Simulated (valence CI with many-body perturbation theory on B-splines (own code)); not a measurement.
## E1 transitions of Pa XI

Calculated by relativistic CI+MBPT: three valence electrons over a frozen Dirac-Fock core [Xe] 4f14 5d10, radial functions for each j: 8 s, 8 p, 9 d, 9 f, 6 g, 3 h, 2 i, with the one-electron correlation potential Σ1, the two-electron term Σ2, the three-electron term Σ3, Breit, model QED; selected CI, second order for the rest, scaled by the run's own slope (own B-spline code, finite nucleus).

No measured levels were compared; by estimate levels hold to about 250 cm⁻¹ or 0.2 % of their energy and the worst to 1 %, as in measured heavy ions of charge 2 to 7; those with d or f electrons hold less well. Core correlation moves these levels by up to 16000 cm⁻¹, and in measured spectra 5 to 20 % of such shifts remained as error; rates that hang on mixing are uncertain with them.

Lines 1 to 50 of 171 in falling wavelength, among levels below 509970 cm⁻¹, chosen from the strongest by gf and those to the six lowest levels. Wavelengths and rates use the calculated energies, so an error of 600 cm⁻¹ moves a line at 164.8 nm by 0.99 % and its rate by three times that or more. Electric multipoles are in the length gauge, E1 and E2 with the static RPA response of the core. Weak lines are less certain than strong ones. Lines between different terms over intervals too small for the method are left out, as are lines whose strength nearly cancels. The highest levels of a list are the least certain.

Names give the largest LS component (configuration and term), which can be under half, so a name can repeat, a term be missing and a line seem to break the LS rules; names also repeat where a configuration has a term twice. Letters in brackets count levels of one name in rising energy.

```csv
λ vac (nm),Upper,Lower,A (s⁻¹),log gf,Branch %
164.8,5f.6p2 2F°_7/2,5f.6s.6p 2G_9/2 [b],1.72e+06,-2.25,0.0
160.5,6s.6p2 4P_1/2,6s2.6p 2P°_3/2,2.27e+06,-2.76,0.1
158.3,5f.6p2 2F°_7/2,5f.6s.6p 2F_7/2 [b],1.75e+06,-2.28,0.0
117.6,6s.6p2 4P_3/2,5f.6s2 2F°_5/2,2.71e+06,-2.65,1.1
108.9,6s.6p2 2D_5/2,5f.6s2 2F°_7/2,2.01e+07,-1.67,2.3
104.9,6p3 2P°_3/2,6s.6p2 4P_5/2,1.28e+07,-2.07,0.1
101.0,6s.6p2 2D_5/2,5f.6s2 2F°_5/2,4.30e+06,-2.40,0.5
87.20,6p3 2P°_3/2,5f.6s.6p 2F_5/2 [a],1.61e+08,-1.13,0.9
85.14,6s.6p2 2D_3/2,5f.6s2 2F°_5/2,1.36e+08,-1.23,0.9
78.99,5f.6p2 2F°_7/2,6s2.6d 2D_5/2,1.39e+07,-1.98,0.2
78.66,6s.6p.6d 4F°_5/2,6s2.6d 2D_5/2,1.07e+07,-2.22,0.1
74.47,5f.6s.6p 4G_5/2,5f.6s2 2F°_7/2,2.66e+06,-2.88,1.8
73.92,5f.6p2 4G°_5/2,6s2.6d 2D_3/2,1.27e+07,-2.21,0.2
72.40,6s.6p.6d 4F°_3/2,6s2.6d 2D_3/2,8.83e+07,-1.56,0.9
72.20,5f.6p2 4G°_5/2,6s.6p2 4P_5/2,1.08e+07,-2.30,0.2
70.78,6s.6p2 4P_3/2,6s2.6p 2P°_3/2,1.34e+08,-1.40,53.7
70.69,5f.6s.6p 4G_5/2,5f.6s2 2F°_5/2,1.36e+08,-1.21,94.2
70.17,5f.6s.6p 4G_7/2,5f.6s2 2F°_7/2,7.95e+05,-3.33,0.2
69.83,6p3 2P°_3/2,5f.6s.6p 4G_5/2,6.22e+07,-1.74,0.4
67.64,5f.6s.6p 4D_7/2,5f.6s2 2F°_7/2,2.88e+08,-0.80,38.8
66.89,5f.6s.6p 4F_5/2 [a],5f.6s2 2F°_7/2,6.68e+07,-1.57,6.1
66.80,5f.6s.6p 4G_7/2,5f.6s2 2F°_5/2,3.73e+08,-0.70,99.8
66.75,6s.6p.6d 4F°_5/2,6s2.6d 2D_3/2,7.61e+08,-0.52,7.7
64.51,5f.6s.6p 4D_7/2,5f.6s2 2F°_5/2,4.55e+08,-0.64,61.2
64.49,5f.6s.6p 4G_9/2 [a],5f.6s2 2F°_7/2,8.36e+08,-0.28,100.0
64.43,5f.6s.6p 4F_3/2,5f.6s2 2F°_5/2,2.51e+08,-1.20,18.2
64.40,6s.6p2 2D_5/2,6s2.6p 2P°_3/2,8.59e+08,-0.49,97.2
63.95,5f.6p2 4G°_5/2,5f.6s.6p 2G_7/2 [a],4.46e+07,-1.78,0.7
63.82,5f.6s.6p 4F_5/2 [a],5f.6s2 2F°_5/2,7.85e+08,-0.54,71.6
63.34,5f.6p2 4G°_5/2,5f.6s.6p 2F_5/2 [a],6.24e+08,-0.65,9.1
62.22,6s.6p.6d 4F°_3/2,5f.6s.6p 2F_5/2 [a],2.39e+07,-2.25,0.2
62.17,6p3 2P°_3/2,6s.6p2 2P_1/2,7.44e+08,-0.76,4.2
61.42,5f.6s.6p 2F_5/2 [a],5f.6s2 2F°_7/2,7.38e+08,-0.60,68.1
61.41,6s.6p2 4P_1/2,6s2.6p 2P°_1/2,1.86e+09,-0.68,99.9
60.86,5f.6s.6p 2G_7/2 [a],5f.6s2 2F°_7/2,1.24e+09,-0.26,83.3
59.81,6p3 2P°_3/2,6s.6p2 2D_3/2,1.11e+09,-0.62,6.4
58.83,5f.6s.6p 2F_5/2 [a],5f.6s2 2F°_5/2,3.19e+08,-1.00,29.4
58.69,5f.6p2 2F°_7/2,5f.6s.6p 2G_7/2 [a],2.62e+09,0.03,30.0
58.51,6s.6p.6d 4F°_5/2,5f.6s.6p 2G_7/2 [a],1.06e+08,-1.48,1.1
58.42,5f.6p2 4G°_5/2,5f.6s.6p 4F_5/2 [a],2.11e+09,-0.19,30.9
58.31,5f.6s.6p 2G_7/2 [a],5f.6s2 2F°_5/2,2.48e+08,-0.99,16.7
58.18,5f.6p2 2F°_7/2,5f.6s.6p 2F_5/2 [a],9.92e+08,-0.39,11.4
58.00,6s.6p.6d 4F°_5/2,5f.6s.6p 2F_5/2 [a],8.57e+07,-1.59,0.9
57.92,5f.6p2 4G°_5/2,5f.6s.6p 4F_3/2,1.52e+09,-0.34,22.3
57.86,5f.6p2 4G°_5/2,5f.6s.6p 4D_7/2,4.33e+08,-0.88,6.3
57.56,6s.6p2 2D_3/2,6s2.6p 2P°_3/2,1.15e+09,-0.64,7.2
57.47,6s.6p.6d 4F°_3/2,5f.6s.6p 4F_5/2 [a],6.07e+07,-1.92,0.6
56.13,5f.6p2 4G°_5/2,5f.6s.6p 4G_7/2,5.01e+08,-0.85,7.3
55.67,5f.6p2 2F°_7/2,5f.6s.6p 4G_9/2 [a],2.55e+09,-0.02,29.2
55.53,6s.6p2 2P_1/2,6s2.6p 2P°_3/2,1.83e+09,-0.77,5.2
```

The run behind this needed 3.5 min on one thread of Intel Xeon at 2.3 GHz. The host was shared with other jobs.
